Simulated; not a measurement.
Input:

Input:
```yaml
crystal:
  periodic: [false, false, false]
  atoms:
    - {symbol: Bi, position_ang: [0.04526340, -0.03284952, 0.95363610]}
    - {symbol: I, position_ang: [1.09068113, 1.82953112, -0.73803030]}
    - {symbol: I, position_ang: [-1.16156533, -1.77808754, -0.75539981]}
basis:
  gaussian:
    orbitals: def2-SVPD
total_charge: 1
magnetization: {spin_polarized: false}
correlation: {method: ccsd_t, electrons: outside_noble_gas}
output: {forces: true}
```

Question: Which total energy does the run end on?

Answer: -806.98707 Eh (CCSD(T)/def2-SVPD). The basis has 102 functions.
